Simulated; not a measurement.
Values are calculated unless marked as measured or tabulated.
Pb, configuration [Xe] 4f14 5d10 6s1 6p2 7p1 (not the ground configuration). Level of theory: Dirac Kohn-Sham, PBE, spin-unpolarised, spherical densities, point nucleus; open shells are shared between the two j in proportion to 2j + 1 (a radial shooting solver on a logarithmic mesh with Libxc functionals).

Unscreened Slater integrals over Kohn-Sham orbitals (hartree). Large and small components are both included. Empty in this configuration: 7s1/2.

F0(7p3/2,7p3/2): 0.094198
F2(7p3/2,7p3/2): 0.052723
F0(7p3/2,7p1/2): 0.097215
G2(7p3/2,7p1/2): 0.053181
F0(7p3/2,6p3/2): 0.11861
F2(7p3/2,6p3/2): 0.023867
G0(7p3/2,6p3/2): 0.0048894
G2(7p3/2,6p3/2): 0.0063759
F0(7p3/2,6p1/2): 0.11967
G2(7p3/2,6p1/2): 0.0066405
F0(7p3/2,7s1/2): 0.10683
G1(7p3/2,7s1/2): 0.053454
F0(7p1/2,7p1/2): 0.10076
F0(7p1/2,6p3/2): 0.12643
G2(7p1/2,6p3/2): 0.0066772
F0(7p1/2,6p1/2): 0.12756
G0(7p1/2,6p1/2): 0.0046834
F0(7p1/2,7s1/2): 0.11238
G1(7p1/2,7s1/2): 0.065737
F0(6p3/2,6p3/2): 0.29375
F2(6p3/2,6p3/2): 0.15778
F0(6p3/2,6p1/2): 0.31037
G2(6p3/2,6p1/2): 0.16168
F0(6p3/2,7s1/2): 0.16495
G1(6p3/2,7s1/2): 0.021595
F0(6p1/2,6p1/2): 0.33113
F0(6p1/2,7s1/2): 0.16721
G1(6p1/2,7s1/2): 0.013900
F0(7s1/2,7s1/2): 0.13316

Run time: the calculation behind this took 0.23 s of wall time on one thread (processor not recorded).
